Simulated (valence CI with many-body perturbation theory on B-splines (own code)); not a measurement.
**Basis-set convergence for Ds²⁸⁺**

Computed by valence CI with perturbative core correlation (CI+MBPT): four valence electrons over a frozen Dirac-Fock core [Xe] 4f14 5d10, radial functions for each j: 7 s, 7 p, 7 d, 7 f, 4 g, 2 h, with the one-electron correlation potential Σ1, the two-electron term Σ2, the three-electron term Σ3, Breit, model QED; selected CI, second order for the rest (own B-spline code, finite nucleus).

The last digits are not significant, and no measured levels were compared; by estimate large intervals hold to a few tenths of a per cent, small ones and those within an open d or f shell to about a per cent. The start configuration was taken from a lighter ion of the sequence.

The reference run has the lowest level (5f5/2^4) J=4 and an ionisation energy of 743.676 eV. Its largest variational space holds 19999 state functions.

Levels are named by their leading jj configuration (3d3/2^4 stands for four electrons in 3d with j = 3/2), which in mixed levels can hold well under half, so a name can repeat and another be missing. Letters in brackets count levels of one name in rising energy.

Changed runs:
A. basis 5 s, 5 p, 5 d, 5 f, 2 g
B. basis 4 s, 4 p, 4 d, 4 f

Excitation energies of the reference run in cm⁻¹, and shifts in cm⁻¹:

```csv
Level,Reference,A,B
(5f5/2^3 6s) J=4,14653,-86,-205
(5f5/2^4) J=2,19777,+532,+1368
(5f5/2^3 6s) J=5,26689,+64,+749
(5f5/2^3 6s) J=1,43042,+289,+1306
(5f5/2^3 5f7/2) J=5 [a],45809,-190,-667
(5f5/2^3 6s) J=2 [a],48088,+423,+1790
(5f5/2^3 5f7/2) J=4 [a],58373,+104,+249
(5f5/2^3 6s) J=2 [b],58464,+300,+1788
(5f5/2^4) J=0,60104,+791,+3136
(5f5/2^3 5f7/2) J=1 [a],61496,+278,+458
(5f5/2^3 5f7/2) J=6,63656,+59,-413
(5f5/2^3 6s) J=3,65701,+389,+2310
Ionisation energy (eV),743.676,-0.073,-0.352
```

Cost: 3 timed runs behind this took 1.8 to 3.7 min of wall time each, on one thread of Arm Neoverse N1. The hosts were shared with other jobs.
